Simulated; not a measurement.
The aim was a calculation of Ru (SMILES [Ru]), quintet (core potentials on Ru) with HF/def2-SVP.

The input:
Input:
```yaml
crystal:
  periodic: [false, false, false]
  atoms:
    - {symbol: Ru, position_ang: [0.00000000, 0.00000000, 0.00000000]}
basis:
  gaussian:
    orbitals: def2-SVP
hamiltonian:
  xc: hf
magnetization: {spin_polarized: true, initial_magnetization: 4}
total_charge: 0.5
```

Output, abridged:

```
Error: invalid value for `total_charge`: a molecule in open space takes a whole number
```

### Question
What went wrong, and how is it mended?

### Answer
The charge isn't a whole number. The program stops before any SCF cycle: `Error: invalid value for 'total_charge': a molecule in open space takes a whole number`. Mend: a whole number.
```diff
 magnetization: {spin_polarized: true, initial_magnetization: 4}
-total_charge: 0.5
```
The mended run converges to -94.09867 Eh.
